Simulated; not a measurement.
Ionisation ladder of mercury, from Hg XXIII to Hg XLIV. Each ion is in the ground configuration listed by NIST, and IE = E(next ion) - E(this ion). Calculated with a radial shooting solver on a logarithmic mesh with Libxc functionals: Dirac Kohn-Sham, BLYP, spin-unpolarised, spherical densities, finite nucleus; open shells fill j = l - 1/2 first; Fermi nuclear charge, rms radius 5.4648 fm.

species      configuration  E (hartree)  IE, Delta-SCF (eV)  -e(HOMO) (eV)   HOMO  <r> HOMO (bohr)  IE, NIST (eV)    kind  error (eV)
Hg XXIII    [Kr] 4d10 4f12  -19460.3754              664.27         640.63  4f7/2            0.442            650  theory       +14.3
Hg XXIV     [Kr] 4d10 4f11  -19435.9641              712.35         688.11  4f7/2            0.435            710  theory        +2.4
Hg XXV      [Kr] 4d10 4f10  -19409.7856              761.64         736.80  4f7/2            0.428            760  theory        +1.6
Hg XXVI      [Kr] 4d10 4f9  -19381.7959              812.10         786.67  4f7/2            0.422            820  theory        -7.9
Hg XXVII     [Kr] 4d10 4f8  -19351.9519              863.71         837.71  4f7/2            0.416            880  theory       -16.3
Hg XXVIII    [Kr] 4d10 4f7  -19320.2112              916.46         889.90  4f7/2            0.410            930  theory       -13.5
Hg XXIX      [Kr] 4d10 4f6  -19286.5320              976.46         949.15  4f5/2            0.401            990  theory       -13.5
Hg XXX       [Kr] 4d10 4f5  -19250.6479              1031.8         1004.0  4f5/2            0.395           1050  theory       -18.2
Hg XXXI      [Kr] 4d10 4f4  -19212.7294              1088.3         1059.9  4f5/2            0.390           1110  theory       -21.7
Hg XXXII     [Kr] 4d10 4f3  -19172.7360              1145.8         1116.9  4f5/2            0.385           1160  theory       -14.2
Hg XXXIII    [Kr] 4d10 4f2  -19130.6279              1204.4         1175.0  4f5/2            0.380           1220  theory       -15.6
Hg XXXIV     [Kr] 4d10 4f1  -19086.3655              1264.1         1234.1  4f5/2            0.376           1280  theory       -15.9
Hg XXXV          [Kr] 4d10  -19039.9098              1549.8         1521.5  4d5/2            0.398           1549  theory        +0.8
Hg XXXVI          [Kr] 4d9  -18982.9546              1606.9         1578.3  4d5/2            0.395           1603  theory        +3.9
Hg XXXVII         [Kr] 4d8  -18923.9005              1664.7         1635.7  4d5/2            0.392           1661  theory        +3.7
Hg XXXVIII        [Kr] 4d7  -18862.7256              1723.0         1693.7  4d5/2            0.389           1723  theory        0.0
Hg XXXIX          [Kr] 4d6  -18799.4084              1781.8         1752.3  4d5/2            0.386           1780  theory        +1.8
Hg XL             [Kr] 4d5  -18733.9274              1841.3         1811.5  4d5/2            0.384           1839  theory        +2.3
Hg XLI            [Kr] 4d4  -18666.2617              1930.6         1900.0  4d3/2            0.374           1928  theory        +2.6
Hg XLII           [Kr] 4d3  -18595.3126              1992.2         1961.3  4d3/2            0.372           1989  theory        +3.2
Hg XLIII          [Kr] 4d2  -18522.1011              2054.3         2023.2  4d3/2            0.369           2052  theory        +2.3
Hg XLIV           [Kr] 4d1  -18446.6067              2117.0         2085.5  4d3/2            0.367           2113  theory        +4.0

Reference values: NIST Atomic Spectra Database (exp. = measured, semi-emp. = semi-empirical, theory = theoretical value adopted there). The ionisation energy per charge of the ion left behind rises most, in proportion, at Hg XXXV ([Kr] 4d10), from 37.180 to 44.281 eV. Spin polarisation and multiplet splitting are left out, so open shells lie too high by an amount that depends on their filling.

Beside tabulated values, note that spin-unpolarised runs miss the spin-polarisation part of the exchange energy of open shells.

Timing: 23 timed runs behind this took 0.1 to 0.15 s of wall time each (median 0.13 s), on one thread (processor not recorded).
